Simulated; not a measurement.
`[GeH3][CH]1[CH2][GaH]1` + H₂Te → `[GeH3][TeH]` + `[CH2]1[CH2][GaH]1` at 500 K and 1 bar (ligand exchange at a Ge–C bond).

Program: an electronic-structure code. Geometries: PBE0-D4/def2-TZVP. ΔE: electronic, gas phase. CBS: MP2 limit from def2 TZ/QZ plus the TZ coupled-cluster correction, frozen cores. Elements past krypton have def2 core potentials. For Ga, Ge, Te outer-core shells are correlated without core-valence functions, which leaves a few kJ/mol of doubt a bond. Scalar relativity is left out up to krypton.

| species | CCSD(T)/CBS energy (Eh) | H − E (kJ/mol) | S (J/(mol·K)) |
| --- | --- | --- | --- |
| `[GeH3][CH]1[CH2][GaH]1` | -4080.30519 | 237.2 | 420.6 |
| H₂Te | -268.91024 | 48.9 | 247.6 |
| `[GeH3][TeH]` | -2346.24724 | 110.0 | 352.4 |
| `[CH2]1[CH2][GaH]1` | -2002.97474 | 184.2 | 326.6 |

H − E and S are ideal-gas, rigid-rotor, harmonic terms from PBE0-D4/def2-TZVP, for one conformer and one mirror image of each species. 1 Eh = 2625.50 kJ/mol, R = 8.31446 J/(mol·K).

Question: By hand: ΔE, ΔH, ΔS and ΔG.

Answer: ΔE = (-2346.24724) + (-2002.97474) − (-4080.30519) − (-268.91024) = -0.00655 Eh = -17.2 kJ/mol. Δ(H − E) = 110.0 + 184.2 − 237.2 − 48.9 = 8.1, so ΔH = -9.1 kJ/mol. ΔS = 352.4 + 326.6 − 420.6 − 247.6 = 10.8 J/(mol·K). ΔG = -9.1 − 500 × (10.8)/1000 = -14.5 kJ/mol.

Question: By hand: the equilibrium constant, and the temperature at which ΔG would vanish if ΔH and ΔS stayed fixed.

Answer: log₁₀ K = −ΔG/(RT ln 10) = 1.5. ΔH and −TΔS have one sign here, so there is no such temperature.

TΔS isn't small against ΔH here. A doubt of 5 kJ/mol in ΔE shifts log₁₀ K by 0.5 here. Other conformers and mirror images would add mixing entropy, several J/(mol·K) or more a flexible species. These are equilibria of isolated gas molecules and say nothing of rates. Largest T1 diagnostic: 0.016 (customary marks: 0.02 for closed shells, 0.045 for open ones).

ΔS is within the doubt of such terms, so its sign, and with it that verdict, could turn.

Wall times of runs on species here (3 to 11 atoms): PBE0-D4/def2-TZVP relaxation (4 runs), 1.4 to 62 s each; PBE0-D4/def2-TZVP vibrational analysis (4 runs), 1.5 s to 3.8 min each. They ran on 2 to 4 threads of AMD EPYC 9B14 or Arm Neoverse V1 (where recorded). Some hosts were shared, so the times are rough. The program was a development build.
